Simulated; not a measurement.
`C=C[SiH](Cl)Br` + `OC[SeH]` → `C=C[Se]CO` + `Cl[SiH2]Br`  (substitution at a C–Si bond)

Isolated molecules relaxed with PBE0-D4/def2-TZVP; ΔE leaves out vibrations. CCSD(T)/CBS adds triple-zeta CCSD(T) − MP2 to the extrapolated MP2 energy (def2 sets, frozen cores). Functionals use def2-TZVPP. HSE06 is defined as in plane-wave codes. For Br, Se outer-core shells are correlated without core-valence functions, which leaves a few kJ/mol of doubt a bond. Scalar relativity is left out up to krypton. Each species was taken in one conformer, which may not be the lowest.

```tsv
level	ΔE (eV)
LDA (SPW92)	0.38
HSE06-D4	0.43
```

(1) What does CCSD(T)/CBS give? (Estimate.)

Largest T1 diagnostic among the species: 0.011.

## Answers

(1) The calculation gave: +0.44 eV. The listed levels differ from it by -0.06, -0.01 eV.

Leaving LDA and LC-ωPBE aside and taking each functional with its dispersion term where it has one, the values, not all of them listed here, spread over 0.09 eV, from revPBE-D4 to BHLYP-D4. From BLYP to BHLYP (50 % exact exchange), in def2-TZVPP and without D4, ΔE moves by +0.08 eV.

CCSD(T)/CBS has its own doubt, a few kJ/mol and more with outer-core shells, so smaller differences from it don't rank the levels.

Wall-clock times of runs on species here (5 to 11 atoms): revPBE-D4/def2-TZVPP single point (4 runs), 1.1 to 6.5 s each; CCSD(T)/def2-TZVPP single point (4 runs), 11 s to 6.7 min each. They ran on 2 to 4 threads of Arm Neoverse V2 (where recorded). Some hosts were shared, so the times are rough. The program was a development build.
